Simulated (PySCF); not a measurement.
Estimate the missing entries of this data sheet.

Species: cyclo-(F2SiCH2)2, C₂H₄F₄Si₂.
Structure used (PBE0-D3(BJ)/def2-SVP), in Å, numbered top down from 1:
```
atom  x, y, z in Å
Si1   -1.253   -0.192   -0.148
F2    -2.422    0.889    0.112
F3    -1.971   -1.552   -0.636
C4    -0.085   -0.422    1.301
Si5    1.273    0.178    0.156
F6     2.436   -0.908   -0.108
F7     1.999    1.533    0.645
C8     0.104    0.411   -1.292
H9     0.024   -1.459    1.654
H10   -0.285    0.224    2.171
H11    0.304   -0.234   -2.162
H12   -0.008    1.449   -1.643
```

```json
{"property": "point group", "level": "PBE0-D3(BJ)/def2-SVP", "value": "?"}
{"property": "rotational constants A, B, C", "level": "PBE0-D3(BJ)/def2-SVP", "value": "2.634, 0.941, 0.833 GHz"}
{"property": "dipole moment", "level": "CAM-B3LYP/def2-SVPD", "value": "?"}
{"property": "HOMO energy", "level": "CAM-B3LYP/def2-SVPD", "value": "-10.34 eV"}
{"property": "LUMO energy", "level": "CAM-B3LYP/def2-SVPD", "value": "0.44 eV"}
{"property": "lowest singlet excitation", "level": "TDDFT CAM-B3LYP/def2-SVPD", "value": "6.78 eV (183 nm, f = 0.000)"}
{"property": "strongest line among the 10 lowest singlet transitions", "level": "TDDFT CAM-B3LYP/def2-SVPD", "value": "S7 at 9.01 eV (138 nm, f = 0.320)"}
{"property": "lowest triplet excitation (Tamm–Dancoff)", "level": "TDA CAM-B3LYP/def2-SVPD", "value": "6.60 eV"}
{"property": "static isotropic polarisability", "level": "CAM-B3LYP/def2-SVPD", "value": "64.2 au"}
{"property": "electronic spatial extent ⟨r²⟩ about the centre of nuclear charge", "level": "CAM-B3LYP/def2-SVPD", "value": "1317 bohr²"}
{"property": "13C chemical shifts (computed TMS as zero) by class", "level": "GIAO B3LYP/pcSseg-1", "value": "12.7 (C4/C8) ppm"}
{"property": "1H chemical shifts (computed TMS as zero) by class", "level": "GIAO B3LYP/pcSseg-1", "value": "1.07 (H9/H10/H11/H12) ppm"}
{"property": "isotropic shieldings of nuclei other than C and H, by class", "level": "GIAO B3LYP/pcSseg-1", "value": "316 (F2/F3/F6/F7), 345 (Si1/Si5) ppm"}
{"property": "core binding energies", "level": "ΔSCF SCAN, pcX-2 on the ionised atom, pcseg-1 elsewhere, spin-free X2C, 2p3/2 from a spin–orbit splitting computed afterwards within the 2p shell", "value": "?"}
```

Gas-phase values; electronic properties from PySCF, density fitting. The structure is a single PBE0-D3(BJ)/def2-SVP conformer in the gas phase; no vibrational or solvent corrections.

The core binding energies?

Si2p3/2 109.1 (Si1/Si5), C1s 290.7 (C4/C8), F1s 692.9 (F2/F3/F6/F7), Si1s 1849.3 (Si1/Si5) eV.

The dipole moment?

0.00 D by symmetry (numerical residue 0.02 D).

Give the point group.

D2h.

No computed singlet falls in the visible range (750 to 380 nm, 1.65 to 3.26 eV); S1 lies 3.52 eV above its blue end. With B = h/(8π²I), that is 505.379 GHz u Å² over I, the principal moments of inertia are 191.9, 536.8 and 606.8 u Å² (most abundant isotopes). The largest Löwdin shares of the HOMO are 0.26 on C4, 0.26 on C8, 0.12 on Si1 and 0.12 on Si5. Point group D2h forbids a permanent dipole, so the rigid molecule has no electric-dipole pure rotational spectrum. The rotational constants make it an asymmetric top with κ = (2B − A − C)/(A − C) = -0.88, nearer the prolate limit (−1). The principal polarisabilities are 57.3, 63.9 and 71.4 au; their mean is the isotropic value.

Time and hardware: 4 timed runs behind this (inputs of 12 atoms) took 23 s to 2 min of wall time each, on one thread of AMD EPYC 7R43. Among them: B3LYP/pcSseg-1 NMR shielding, 23 s; TDDFT CAM-B3LYP/def2-SVPD, 60 s; PBE0-D3(BJ)/def2-SVP geometry optimisation, 2 min. This isn't a like-for-like benchmark. The hosts were shared with other jobs, which can slow a run.
